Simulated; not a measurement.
Trial structure: C2H8OSi2 (intended: SMILES OC1[SiH2]C[SiH2]1), positions of O1 and Si3 exchanged.

```xyz
13

O      1.4273     0.0957     0.1315
C     -0.1423     1.0092    -0.2992
Si    -0.4840     1.9072     0.7171
C      0.3653    -1.4390     0.1961
Si    -1.2053    -0.5283    -0.2399
H     -1.2866     2.3928     0.3939
H     -0.0975     1.4849    -1.3033
H      2.3768     0.0650    -0.9905
H      1.9493     0.4669     1.4551
H      0.6496    -2.1740    -0.5846
H      0.3240    -1.8722     1.2165
H     -2.1637    -0.5053     0.8750
H     -1.7129    -0.9028    -1.5678
```
Charge 0, spin multiplicity 1.

### Question
What does the optimisation end at, by B3LYP (VWN5)/def2-TZVP, restricted?

### Answer
After 53 energy evaluations the energy has fallen by 401.1 kcal/mol and it ends as a complex of C2H6Si2 + H2O (closest contact C2···H9 2.5 Å), SMILES O.[SiH][C@H]1C[SiH2]1. Against the start: Newly counted as bonds: O1–H8 (1.47 → 0.96 Å), O1–H9 (1.47 → 0.96 Å), C2–C4 (2.55 → 1.53 Å). The end point (C1): very flat minimum (lowest mode 17 cm⁻¹; its symmetry is not resolved).

Final geometry:
```xyz
13

O      3.0938     0.1095    -0.0257
C     -0.2626     0.3493    -0.0821
Si    -0.9303     1.5974     1.1092
C     -0.1216    -1.1466     0.1858
Si    -1.8691    -0.7338    -0.2642
H     -0.9935     2.6998     0.0584
H      0.0489     0.6433    -1.0834
H      3.5444     0.9598    -0.0614
H      2.2086     0.3055     0.3045
H      0.5042    -1.7034    -0.5017
H      0.0239    -1.4335     1.2238
H     -2.8987    -0.7726     0.7832
H     -2.3481    -0.8746    -1.6466
```

Another start of this set ends 14.8 kcal/mol lower at this level (C[SiH2][C@H](O)[SiH]; C1). Distances between the pieces and their soft modes are only loosely converged. Bonds are judged by distance (1.2 times the sum of covalent radii, 1.32 for bridging hydrogen, 1.5 where pieces are held stiffly; atoms across a flat four-ring of two O, N, S or halogen bridges, and doubly bridged s-block atoms, are not joined).
